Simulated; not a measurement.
A set of 12 reactions (redistribution), with CCSD(T)/CBS values in kJ/mol:

```tsv
reaction	ΔE
`C[O][Ti]([F])([F])[F]` + `[SiH3][SiH2][SeH]` → `[F][Ti]([F])([F])[SeH]` + `CO[SiH2][SiH3]`	34.3
`[SiH3][SiH]1C[SiH2]O1` + `N[SiH](F)F` → `C1[SiH2]O[SiH2]1` + `N[Si](F)(F)[SiH3]`	8.9
`[F][Ti]([Cl])([Cl])[SeH]` + `CC1=CC(C(F)(F)F)=[O+][Ti-]([F])([F])([F])[O]1` → `CC1=CC(C(F)(F)F)=[O+][Ti-]([F])([Cl])([Cl])[O]1` + `[F][Ti]([F])([F])[SeH]`	24.3
`N[Si](O)(O)I` + `BO[SiH2]N` → `N[SiH2]O[Si](N)(O)O` + `BI`	16.5
`CO[Si](O)(F)Cl` + `NBCBr` → `CO[Si](O)(Cl)Br` + `NBCF`	101.7
`O[SiH2]S[SiH2]F` + `N=C(F)[S][GeH3]` → `N=C(F)S[SiH2]F` + `O[SiH2][S][GeH3]`	13.3
`C[S][Zr]([F])([F])[F]` + `CO[SiH2][SeH]` → `[F][Zr]([F])([F])[SeH]` + `CO[SiH2]SC`	-14.3
`[CH3][In]([CH3])[SeH]` + `C[C](C)(C)[In]([F])[Cl]` → `[CH3][In]([CH3])[C](C)(C)C` + `[F][In]([Cl])[SeH]`	48.7
`[F][Ti]([Cl])([Cl])[SeH]` + `[SH][SnH2][SH]` → `[SH][SnH2][SeH]` + `[F][Ti]([SH])([Cl])[Cl]`	-8.0
`[CH3][In]([CH3])[SeH]` + `F[CH2][SnH2][SiH3]` → `[CH3][In]([F])[SeH]` + `C[CH2][SnH2][SiH3]`	-154.6
`C[O][Ti]([F])([F])[F]` + `[Cl][In]([Cl])[SeH]` → `C[O][Ti]([F])([F])[SeH]` + `[F][In]([Cl])[Cl]`	128.5
`[CH3][In]([CH3])[SeH]` + `[Cl][Y]([Cl])[Cl]` → `[CH3][In]([Cl])[SeH]` + `[CH3][Y]([Cl])[Cl]`	102.6
```

Computed with an electronic-structure code on PBE0-D4/def2-TZVP structures; ΔE is electronic, products minus reactants. CCSD(T)/CBS is the MP2 limit (def2-TZVPP, def2-QZVPP) plus CCSD(T) − MP2 in def2-TZVPP, frozen cores. This one scheme is used for every species. Functionals use def2-TZVPP. B3LYP here is the variant with VWN-RPA as its local correlation; programs differ in this. def2 core potentials past Kr. For Br, Ge, I, In, Se, Sn, Ti, Y, Zr outer-core shells are correlated without core-valence functions, which leaves a few kJ/mol of doubt a bond. Scalar relativity is left out up to krypton. One conformer a species, not always the lowest. Close contacts that the SMILES don't draw, and that count in the energies: H···Zr 2.64 Å in `C[S][Zr]([F])([F])[F]`.

Problem. Give the mean, mean absolute and largest difference (level minus CCSD(T)/CBS, kJ/mol) for: PBE-D4, B3LYP-D4, ωB97X-V, B2PLYP, PBE, PBE0, B3LYP, MP2/def2-TZVPP, SCS-MP2/def2-TZVPP, CCSD(T)/def2-TZVPP, HF/def2-QZVPP, MP2/def2-QZVPP, MP2/CBS(def2), CCSD/CBS(def2). (An estimate is asked.)

Solution. The calculation gave: 
```tsv
level	mean	mean absolute	largest
PBE-D4	-0.5	5.6	-16.3
B3LYP-D4	-0.5	4.4	-8.8
ωB97X-V	-0.3	4.7	10.7
B2PLYP	0.5	2.4	-4.5
PBE	0.3	5.9	-14.3
PBE0	0.8	5.2	10.5
B3LYP	0.6	4.9	9.5
MP2/def2-TZVPP	1.9	2.2	4.9
SCS-MP2/def2-TZVPP	1.4	2.1	4.3
CCSD(T)/def2-TZVPP	0.7	2.6	7.6
HF/def2-QZVPP	0.4	4.5	19.3
MP2/def2-QZVPP	1.4	2.4	5.2
MP2/CBS(def2)	1.2	2.8	-7.4
CCSD/CBS(def2)	0.7	1.4	7.8
```

The largest T1 diagnostic in the set is 0.026, for `[F][Ti]([SH])([Cl])[Cl]` (customary mark 0.02).

CCSD(T)/CBS is a level of theory with its own doubt, and the functionals carry their triple-zeta basis error, so these figures describe this set and don't rank the functionals.

Wall times of runs on species here (4 to 22 atoms): PBE-D4/def2-TZVPP single point (43 runs), 0.6 to 10 s each on 2 to 11 threads, plus one NVIDIA H100 GPU for 9 of the runs; B3LYP-D4/def2-TZVPP single point (43 runs), 0.75 to 14 s each on 2 to 11 threads, plus one NVIDIA H100 GPU for 9 of the runs; wB97X-V/def2-TZVPP single point (43 runs), 1.7 to 16 s each on 2 to 11 threads, plus one NVIDIA H100 GPU for 9 of the runs; MP2/def2-QZVPP single point (40 runs), 3.8 to 33 s each on 2 to 11 threads, plus one NVIDIA H100 GPU for 9 of the runs; PBE0-D4/def2-TZVP relaxation (43 runs), 3.9 s to 1.9 min each on 2 to 11 threads, plus one NVIDIA H100 GPU for 9 of the runs; PBE0-D4/def2-TZVP vibrational analysis (33 runs), 7.5 s to 3.9 min each on 2 to 4 threads, plus one NVIDIA H100 GPU for 2 of the runs. They ran on various AMD EPYC, Arm Neoverse and Intel Xeon processors (where recorded). Some hosts and some GPUs were shared with other jobs. The program was a development build.
